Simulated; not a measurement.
Species: the calcium ion Ca+. Configuration: [Ar] 4s1.

Method: scalar-relativistic Kohn-Sham, PBE, spin-unpolarised, spherical densities, finite nucleus; Fermi nuclear charge, rms radius 3.4776 fm; computed with a radial shooting solver on a logarithmic mesh with Libxc functionals.

Energy parts (hartree):
total: -680.09218
kinetic: 684.72747
electron-nucleus: -1610.51518
Hartree: 281.52091
exchange-correlation: -35.82539

Orbitals (lengths in bohr, moments of r in powers of bohr):
orbital  occ.  eigenvalue (hartree)   <1/r>     <r^2>
1s          2             -145.3964   19.74  0.007943
2s          2             -15.48528   4.047    0.1572
2p          6             -12.55899   3.949    0.1330
3s          2              -1.98421   1.210     1.538
3p          6              -1.28188   1.079     1.891
4s          1              -0.32948  0.3607     14.71

The highest occupied level is 4s at -8.966 eV. The density falls to 0.001 e/bohr^3 at r = 4.30 bohr.

Time and hardware: the calculation behind this needed 0.09 s on one thread of Arm Neoverse N1. The host was shared, so the time is rough.
